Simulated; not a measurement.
Starting geometry of a relaxation: InI3 (intended: SMILES [I][In]([I])[I]), positions of In1 and I3 exchanged.

```xyz
4

In    -0.9741    -1.2138     2.2093
I      2.5451    -0.4588    -0.7825
I     -0.0002     0.0000     0.0004
I     -1.5709     1.6726    -1.4272
```
Charge 0, spin multiplicity 1.

Q: What does the optimisation end at, by PBE0-D3(BJ)/def2-TZVP with def2 ECPs, restricted?

A: After 20 energy evaluations the energy has fallen by 268.9 kJ/mol and it rearranges, SMILES I[I]1[In][I]1. Against the start: Newly counted as bonds: In1–I2 (4.68 → 2.93 Å). The end point (Cs): minimum.

Final geometry:
Bonds (Å): In1–I2 2.933, In1–I3 3.176, I2–I3 3.161, I3–I4 2.753; angles (°): I2–In1–I3 62.2, In1–I2–I3 62.7, In1–I3–I2 55.1, In1–I3–I4 118.1, I2–I3–I4 173.3.

Another start of this set ends 150.1 kJ/mol lower at this level (the intended structure, SMILES [I][In]([I])[I]; D3h). Bonds are judged by distance (1.2 times the sum of covalent radii, 1.32 for bridging hydrogen, 1.5 where pieces are held stiffly; atoms across a flat four-ring of two O, N, S or halogen bridges, and doubly bridged s-block atoms, are not joined).
